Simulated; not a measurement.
Cost and result for the atomization energy of C₂H₈AlN (12 atoms, 12 bonds).

```xyz
12

C     1.068    1.260    1.078
Al    0.127    0.652   -0.530
C    -1.403   -0.553   -0.359
N    -0.113   -1.337   -0.587
H     2.154    1.244    0.946
H     0.796    2.292    1.326
H     0.829    0.649    1.953
H     0.474    1.176   -1.993
H    -1.835   -0.816    0.604
H    -2.116   -0.751   -1.154
H     0.123   -1.963    0.170
H    -0.104   -1.853   -1.455
```

Total charge 0; spin multiplicity 1. The bonds changed during the relaxation, so this is another structure than the one it started from. The structure was optimised at the PBE0-D4/def2-TZVP level. It is one conformer, not always the lowest. Program: an electronic-structure code. All runs use 2 threads of an Intel Xeon Platinum 8223CL on a shared host. Times are those of one run each, without the atoms' runs, and a repeat can differ threefold. Electronic energies, without spin–orbit coupling; frozen cores. CCSD(T)/CBS adds CCSD(T) − MP2 in def2-TZVPP to the MP2 limit, and its time is that of the two runs behind it. T1 = 0.009. HSE06 is the plane-wave form, built on full-range PBE exchange.

CCSD(T)/CBS is a level of theory with its own doubt, some kJ/mol a heavy atom from the limit and from the frozen cores, so smaller differences don't rank the functionals.

| level | functions | wall time | atomization (kcal/mol) | difference from CCSD(T)/CBS | per bond |
| --- | --- | --- | --- | --- | --- |
| revPBE-D4/def2-TZVPP | 247 | 2.6 s | 984.5 | -9.6 | -0.8 |
| BLYP-D4/def2-TZVPP | 247 | 2.7 s | 990.1 | -4.0 | -0.3 |
| PBE-D4/def2-TZVPP (with forces) | 247 | 3.4 s | 1005.5 | 11.4 | 1.0 |
| PBE0-D4/def2-TZVPP | 247 | 3.6 s | 993.2 | -0.9 | -0.1 |
| CCSD(T)/def2-SVP | 100 | 4 s | 942.0 | -52.1 | -4.3 |
| HSE06-D4/def2-TZVPP | 247 | 4.1 s | 993.9 | -0.2 | 0.0 |
| CAM-B3LYP-D4/def2-TZVPP | 247 | 4.4 s | 999.8 | 5.7 | 0.5 |
| r2SCANh-D4/def2-TZVPP | 247 | 6 s | 989.7 | -4.4 | -0.4 |
| PBE-QIDH/def2-TZVPP | 247 | 7 s | 985.7 | -8.4 | -0.7 |
| ωB97M-V/def2-TZVPP (with forces) | 247 | 13 s | 998.0 | 3.9 | 0.3 |
| MP2/def2-QZVPP | 481 | 29 s | 989.2 | -4.9 | -0.4 |
| CCSD(T)/def2-TZVPP | 247 | 4 min | 969.4 | -24.7 | -2.1 |
| CCSD(T)/CBS(def2) | – | 4.5 min | 994.1 | 0.0 | 0.0 |

In def2-TZVPP, CCSD(T) changes the Hartree–Fock value by +242.9 kcal/mol (the triples alone add +11.9 kcal/mol) and MP2 changes it by +248.1 kcal/mol; breaking electron pairs costs correlation energy, which Hartree–Fock lacks. From BLYP to BHLYP (50 % exact exchange), in def2-TZVPP and without D4, the atomization energy moves by −13.3 kcal/mol: exact exchange takes away binding that semilocal exchange gives to molecules. The D4 term adds +7.5 kcal/mol with B3LYP and +3.9 kcal/mol with PBE0; it sums over pairs of atoms, weighted by their polarisabilities, and B3LYP, whose exchange is more repulsive, gets the larger term.

B3LYP here is the variant with VWN-RPA as its local correlation; programs differ in this.
